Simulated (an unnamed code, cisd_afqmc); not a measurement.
System: C2HCl3, charge 0, singlet. C2HCl3 (SMILES ClC=C(Cl)Cl).
B3LYP-D3(BJ)/def2-TZVP minimum from the unnamed code:
```
C
C 1 1.3292
H 2 1.0787 1 120.82
Cl 1 1.7162 2 124.31 3 -180.00
Cl 2 1.7170 3 115.14 1 180.00
Cl 1 1.7297 2 120.07 3 0.00
```
Charge 0, spin multiplicity 1.

Atomisation energy term by term, kcal/mol (programs: unnamed code, cisd_afqmc). Open shells are spin-unrestricted; no spin-orbit coupling. Correlated methods leave the cores frozen. Rows without X2C or -DK are non-relativistic. AFQMC is phaseless with a CISD trial state; ± is one standard error, without the phaseless bias. Outlying blocks are dropped, and bars are widened where a walk drifts. Over all cases where full CI ran beside it in this data, AFQMC minus full CI had a median of +0.1 mEh and passed +0.4 mEh in a tenth of the cases. CBS(X,Y): correlation extrapolated as X^-3, Hartree-Fock from the larger set (Q,5: extrapolated as (X+1)exp(-9√X)). A bracket is a step between two methods taken in the basis named. 'core' is core correlation in cc-pwCVTZ (1s frozen past Ne), 'X2C' scalar relativity in cc-pVTZ-DK, both at CCSD(T). Where a partner has so few electrons that a lower coupled-cluster level is exact, that level stands in. The restricted determinant of C2HCl3 (ClC=C(Cl)Cl, singlet) is unstable towards broken spin symmetry in at least one set run.

```json
[
 {"term": "Hartree-Fock", "basis": "CBS(cc-pV(Q+d)Z,cc-pV(5+d)Z)", "kcal/mol": "329.59"},
 {"term": "CCSD correlation", "basis": "CBS(cc-pV(Q+d)Z,cc-pV(5+d)Z)", "kcal/mol": "149.16"},
 {"term": "(T)", "basis": "CBS(cc-pV(Q+d)Z,cc-pV(5+d)Z)", "kcal/mol": "17.59"},
 {"term": "CCSDT(Q) - CCSD(T)", "basis": "cc-pV(D+d)Z", "kcal/mol": "0.66"},
 {"term": "core correlation", "basis": "cc-pwCVTZ", "kcal/mol": "2.85"},
 {"term": "scalar relativity", "basis": "X2C, cc-pVTZ-DK", "kcal/mol": "-0.90"},
 {"term": "minus zero-point energy", "basis": "B3LYP-D3(BJ)/def2-TZVP, harmonic", "kcal/mol": "-15.51"},
 {"term": "sum: D0", "basis": "", "kcal/mol": "483.5"}
]
```

The step beyond CCSD(T) by other levels: AFQMC/CISD in cc-pV(T+d)Z 1.04 ± 0.33 kcal/mol.
